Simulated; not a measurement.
## Ligand exchange: SiH(CH3)2(SiH3) + Ge(CH3)2F2 → SiH(CH3)(SiH3)F + Ge(CH3)3F

Gas-phase species: SiH(CH3)2(SiH3), singlet; Ge(CH3)2F2, singlet; SiH(CH3)(SiH3)F, singlet; Ge(CH3)3F, singlet. The partners trade CH3 for F: Si–CH3 and Ge–F bonds give way to Si–F and Ge–CH3.

Shapes, held fixed at every level: PBE0-D4/def2-TZVP. Programs: an electronic-structure code. The zero-point and thermal change to 298 K, harmonic and unscaled (PBE0-D4/def2-TZVP), is +0.3 kJ/mol.

```csv
level,kind,ΔH(298 K) (kJ/mol),less CCSD(T)/def2-TZVPP
HF/def2-TZVPP,Hartree–Fock,-44.5,-1.5
r2SCAN-D4/def2-TZVPP,meta-GGA,-37.7,+5.3
wB97M-V/def2-TZVPP,range-separated hybrid,-40.8,+2.2
wB97X-V/def2-TZVPP,range-separated hybrid,-39.1,+3.9
MP2/def2-TZVPP,perturbation theory,-44.2,-1.2
CCSD/def2-SVP,coupled cluster or CI,-25.5,+17.5
CCSD/def2-TZVPP,coupled cluster or CI,-44.6,-1.6
CCSD(T)/def2-TZVPP,coupled cluster or CI,-43.0,0.0
```

The highest level, CCSD(T)/def2-TZVPP, gives ΔH(298 K) = -43.0 kJ/mol; the levels span -44.6 to -25.5. The column of differences is taken from that level and isn't an error. No measured value is set beside it here. Relativity is left out for Ge. Outer-core shells of Ge are correlated, in sets that cover them unevenly.

Run times: 24 timed runs behind this (inputs of 11 to 14 atoms) needed 2.2 s to 15 min of wall time each (median 7.3 s), on 4 threads of various Arm Neoverse and Intel Xeon processors. The hosts were shared, so the times are rough. The program was a development build.
